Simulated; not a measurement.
A set of 12 reactions (ligand exchange), with CCSD(T)/CBS values in kJ/mol:

```
                                                                                                            reaction      ΔE
                                        `N[SiH2]N[SiH](N)Cl` + `N[SiH](F)S` → `N[Si@H](F)S[Si@@H](N)Cl` + `N[SiH2]N`    17.4
                                                                 `C=N/C=N/[SiH3]` + `COCS` → `COCS[SiH3]` + `C=NC=N`   -19.5
                                                        `[NH2][Al]([OH])[SH]` + CH₃NH₂ → `C[NH][Al]([OH])[SH]` + NH₃    -0.1
                                `O[SiH2]/C=[CH]\[GeH2][OH]` + `O[SiH](O)O` → `[OH][GeH2][O][SiH](O)O` + `C=C[SiH2]O`   -71.3
                                                             `C[NH][Al]([OH])[F]` + HBr → `C[NH][Al]([F])[Br]` + H₂O   -30.9
                                                                           `CCS[SiH2]Cl` + PH₃ → `P[SiH2]Cl` + `CCS`    44.3
                                      `C=C[N]([GeH3])[SiH2]Cl` + `CN[SiH3]` → `CN([SiH3])[SiH2]Cl` + `C=C[NH][GeH3]`     0.1
                                              `[AlH2][CH](S)O[SiH3]` + `N=C(N)O` → `N/C(O)=[N]\[AlH2]` + `[SiH3]OCS`   -95.8
                                                            `[OH][Al]([F])[SiH3]` + HCl → `[OH][Al]([F])[Cl]` + SiH₄  -145.7
                                                       `O[SiH](Cl)CF` + `O[SiH](O)O` → `O[SiH](O)O[SiH](O)Cl` + `CF`  -153.0
                                                                     `BS[SiH](C)Cl` + CH₃NH₂ → `BNC` + `C[SiH](S)Cl`   -64.2
`FC(F)(F)C1=CC(C(F)(F)F)=[O+][Al-]([Cl])([Cl])[O]1` + H–F → `FC(F)(F)C1=CC(C(F)(F)F)=[O+][Al-]([F])([Cl])[O]1` + HCl   -16.3
```

Gas-phase electronic energies from the program, PBE0-D4/def2-TZVP geometries. CBS: MP2 limit from def2 TZ/QZ plus the TZ coupled-cluster correction, frozen cores. This one scheme is used for every species. Double bonds are as drawn, so ΔE can hold a change between cis and trans. Functionals use def2-TZVPP. B3LYP here is the variant with VWN-RPA as its local correlation; programs differ in this. For Br, Ge outer-core shells are correlated without core-valence functions, which leaves a few kJ/mol of doubt a bond. Scalar relativity is left out up to krypton. One conformer a species, not always the lowest. Close contacts that the SMILES don't draw, and that count in the energies: S···Al 2.50 Å in `[AlH2][CH](S)O[SiH3]`.

**Question.** Give the mean, mean absolute and largest difference (level minus CCSD(T)/CBS, kJ/mol) for: PBE-D4, r2SCAN-D4, B3LYP-D4, ωB97M-V, B2PLYP, PBE, r2SCAN, HF/def2-TZVPP, MP2/def2-TZVPP, HF/def2-QZVPP, MP2/def2-QZVPP, SCS-MP2/def2-QZVPP, MP2/CBS(def2), CCSD/CBS(def2). (Best estimate.)

**Answer.** The program gave:
| level | mean | mean absolute | largest |
| --- | --- | --- | --- |
| PBE-D4 | 3.2 | 6.6 | 20.1 |
| r2SCAN-D4 | -0.4 | 2.4 | -4.9 |
| B3LYP-D4 | -0.8 | 3.4 | 7.9 |
| ωB97M-V | -0.2 | 2.5 | -4.2 |
| B2PLYP | -1.5 | 5.1 | -9.9 |
| PBE | 2.7 | 7.2 | 20.3 |
| r2SCAN | -0.6 | 3.0 | -6.4 |
| HF/def2-TZVPP | -7.3 | 12.2 | -34.1 |
| MP2/def2-TZVPP | -0.7 | 2.6 | -8.9 |
| HF/def2-QZVPP | -7.8 | 13.3 | -35.0 |
| MP2/def2-QZVPP | -0.9 | 2.7 | -10.0 |
| SCS-MP2/def2-QZVPP | -1.9 | 3.9 | -10.3 |
| MP2/CBS(def2) | -0.8 | 3.4 | -10.5 |
| CCSD/CBS(def2) | -1.0 | 2.0 | -6.4 |

The largest T1 diagnostic in the set is 0.015, for `C=N/C=N/[SiH3]` (customary mark 0.02).

CCSD(T)/CBS is a level of theory with its own doubt, and the functionals carry their triple-zeta basis error, so these figures describe this set and don't rank the functionals.

Wall-clock times of runs on species here (2 to 17 atoms): PBE-D4/def2-TZVPP single point (45 runs), 0.2 to 11 s each on 2 to 11 threads, plus one NVIDIA H100 GPU for 8 of the runs; B3LYP-D4/def2-TZVPP single point (45 runs), 0.25 to 11 s each on 2 to 11 threads, plus one NVIDIA H100 GPU for 8 of the runs; B97M-V/def2-TZVPP single point (32 runs), 0.45 to 33 s each on 2 to 11 threads, plus one NVIDIA H100 GPU for 2 of the runs; CCSD(T)/def2-QZVPP single point (11 runs), 0.75 to 29 s each on 2 threads, plus one NVIDIA H100 GPU for 3 of the runs; PBE0-D4/def2-TZVP relaxation (45 runs), 0.65 s to 2.6 min each on 2 to 11 threads, plus one NVIDIA H100 GPU for 8 of the runs; PBE0-D4/def2-TZVP vibrational analysis (30 runs), 0.8 s to 10 min each on 2 to 4 threads. They ran on various AMD EPYC, Arm Neoverse and Intel Xeon processors (where recorded). Some hosts and some GPUs were shared, so the times are rough. The program was a development build.
